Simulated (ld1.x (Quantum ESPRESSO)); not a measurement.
## Pseudopotential generation for boron: RRKJ, PBEsol, non-relativistic.

| Quantity | Value |
| --- | --- |
| Element | B (Z = 5) |
| Generator | ld1.x (Quantum ESPRESSO) 7.5 |
| Type | norm-conserving RRKJ (Kleinman–Bylander form) |
| Functional | PBEsol |
| Relativity | non-relativistic |
| Frozen core | [He] |
| Valence charge | 3 |
| Reference configuration | 2s2 2p0.5 (charge +0.5) |
| Partial waves | 2s (bound): rc 0.95 bohr; 3d channel at 0.05 Ry: rc 2.10 bohr; 2p (bound): rc 2.40 bohr |
| Local potential | the p channel |
| Core correction | a·sin(br)/r model core, default radius (core density twice the valence density) |

Problem. Does the generator finish with these settings?

Solution. No. ld1.x (Quantum ESPRESSO) 7.5 stopped with "compute_chi: n is too large": the Bessel-function wave could not be built (negative determinant in compute_phi), and the routine for χ then failed on it.

Time and hardware: the calculation behind this lasted 0.09 s of wall time on one thread (processor not recorded).
